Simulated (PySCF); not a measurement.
C2H4Ge.
SMILES with atom numbers: `[CH:1]#[C:2][GeH3:3]` (hydrogens: H4 on C1; H5, H6, H7 on Ge3)

Computed, not measured: PBE0-D3(BJ)/def2-SVP geometry optimisation, gas phase in PySCF 2.14.0.

**Question.** What internal coordinates does the optimisation give?

**Answer.** 
```csv
bond,length (pm),order
C1≡C2,121.6,triple
C2–Ge3,190.1,single
C1–H4,107.6,single
"Ge3–H5, Ge3–H6, Ge3–H7",153.5,single
```

Bonds in one row agree within 1 pm and their mean is given. Orders are formal, as drawn. A selection of angles:
```csv
angle,degrees
C2–C1–H4,179.8
C1–C2–Ge3,179.4
C2–Ge3–H5,108.8
H5–Ge3–H6,110.1
```

Ge3 (germanium bonded to C and 3 H) is tetrahedral (angles from 108.8° to 110.1°).

Point group: C3v (every atom within 0.08 Å of its image). Whether it is a minimum is left open (no frequencies).

***

Species: F2O2Se.
Atom-mapped SMILES: `[O:1]=[Se:2](=[O:3])([F:4])[F:5]`

Computed with PBE0-D3(BJ)/def2-TZVP geometry optimisation, gas phase (PySCF 2.14.0).

What internal coordinates does the optimisation give?

```
          bond  length (Å)   order
O1=Se2, Se2=O3       1.572  double
Se2–F4, Se2–F5       1.693  single
```

Bonds in one row agree within 0.01 Å and their mean is given. Orders are formal, as drawn. A selection of angles:
```
    angle  degrees
O1–Se2–O3    126.5
O1–Se2–F4    107.9
F4–Se2–F5     93.9
```

Se2 (selenium bonded to 2 F and 2 O) has angles from 93.9° to 126.5°.

Point group: C2v (tolerance 0.08 Å). Stationary, but not proved a minimum.

***

Species: Au(CO)Br, CAuBrO (singlet state).
Bonds: Au1–C2, Au1–Br4, C2–O3.

Computed, not measured: PBE0-D3(BJ)/def2-SVP geometry optimisation, gas phase, def2 core potentials past Kr in PySCF.

What internal coordinates does the optimisation give?

```json
{"bond": "Au1–C2", "length (bohr)": "3.613"}
{"bond": "Au1–Br4", "length (bohr)": "4.486"}
{"bond": "C2–O3", "length (bohr)": "2.138"}
```

A selection of angles:
```json
{"angle": "C2–Au1–Br4", "degrees": "179.9"}
{"angle": "Au1–C2–O3", "degrees": "180.0"}
```

Point group: C∞v (tolerance 0.08 Å). No PBE0-D3(BJ)/def2-SVP frequencies stand behind this structure, so it isn't proved a minimum.

***

Compound: AlH2(NCO), CH2AlNO.
Bonds: Al1–N4, N4–C5, C5–O6. Hydrogens: H2, H3 on Al1.

Method: PBE0-D3(BJ)/def2-SVP geometry optimisation, gas phase (PySCF 2.14.0).

Q: Give the optimised bond lengths and angles.

A: 
```
          bond  length (Å)
Al1–H2, Al1–H3       1.579
        Al1–N4       1.781
         N4–C5       1.202
         C5–O6       1.168
```

Bonds in one row agree within 0.01 Å and their mean is given. A selection of angles:
```
    angle  degrees
H2–Al1–H3    124.7
H2–Al1–N4    117.6
Al1–N4–C5    178.8
 N4–C5–O6    179.9
```

The 4 heavy atoms lie on one line within 0.05 Å. Al1 (aluminium bonded to N and 2 H) is planar (angles 124.7°, 117.7° and 117.6°, sum 360.0°, 0.00 Å off the plane of its three neighbours).

Point group: C2v (tolerance 0.08 Å). Stationary, but not proved a minimum.

***

[BF4]- (charge -1).
Bonds: B1–F2, B1–F3, B1–F4, B1–F5.

Computed, not measured: PBE0-D3(BJ)/def2-SVP geometry optimisation, gas phase (PySCF 2.14.0).

Problem. What internal coordinates does the optimisation give?

Solution. 
```csv
bond,length (Å)
B1–F2 and 3 like bonds,1.403
```

Bonds in one row agree within 0.01 Å and their mean is given. A selection of angles:
```csv
angle,degrees
F2–B1–F3,109.4
```

All 4 B–F bonds measure 1.403 to 1.404 Å. B1 (boron bonded to 4 F) is tetrahedral (angles from 109.4° to 109.5°).

Point group: Td (tolerance 0.08 Å). Whether it is a minimum is left open (no frequencies). The geometry's basis has no diffuse functions, a weakness for an anion.

Wall time of the runs: PBE0-D3(BJ)/def2-SVP geometry optimisation (4 runs, 4 to 7 atoms), 3.6 to 27 s each on one thread (processor not recorded); PBE0-D3(BJ)/def2-TZVP geometry optimisation (5 atoms), 1.7 min on one thread of Arm Neoverse N1. The times give a sense of scale, and aren't a controlled comparison. Some hosts were shared, so the times are rough.
